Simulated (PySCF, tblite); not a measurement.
Isomers of C6H7NSi. Computed with GFN2-xTB (tblite): harmonic, unscaled wavenumbers at the GFN2-xTB geometry, gas phase. Errors from tens to a few hundred cm⁻¹ against measured bands are possible. Modes of hydrogen on silicon can be 10 to 20 % off. One conformer each.

Electronic energies: PBE0/pcSseg-1 single points on the GFN2-xTB geometries (PySCF, gas phase).

```tsv
SMILES	electronic energy, lowest = 0 (kJ/mol)
C#C[SiH2]CC(=C)C#N	24.0
[H]/N=C\C#CC1=CC[SiH2]1	87.2
C#C[Si@H]1C[C@H](C#N)C1	0.0
```

Q: How do GFN2-xTB zero-point energies change the relative energies?

A: 
| SMILES | ZPE (kJ/mol) | of it from modes above 1550 cm⁻¹ | electronic (kJ/mol) | with ZPE, lowest = 0 (kJ/mol) | lowest mode (cm⁻¹) | rings |
| --- | --- | --- | --- | --- | --- | --- |
| C#C[Si@H]1C[C@H](C#N)C1 | 280.9 | 150.9 | 0.0 | 0.0 | 27 | 1 |
| C#C[SiH2]CC(=C)C#N | 268.9 | 157.4 | 24.0 | 12.0 | 25 | 0 |
| [H]/N=C\C#CC1=CC[SiH2]1 | 272.7 | 152.0 | 87.2 | 79.0 | 21 | 1 |

The zero-point energies span 12.0 kJ/mol, from `C#C[SiH2]CC(=C)C#N` to `C#C[Si@H]1C[C@H](C#N)C1`. The order is unchanged.

Q: And how do the electronic energies of GFN2-xTB itself compare?

A: `C#C[Si@H]1C[C@H](C#N)C1` 0.0; `C#C[SiH2]CC(=C)C#N` 12.5; `[H]/N=C\C#CC1=CC[SiH2]1` 25.6 kJ/mol, lowest = 0. Against the energies above, taken from the same isomer `C#C[Si@H]1C[C@H](C#N)C1`, the largest difference is 61.6 kJ/mol.

Wall times with 15 atoms in the input: PBE0/pcSseg-1 NMR shielding in PySCF (3 runs), 25 to 44 s each. They ran on one thread of Arm Neoverse N1 or Arm Neoverse V2. Each time covers all that its run computed. The hosts were shared with other jobs.
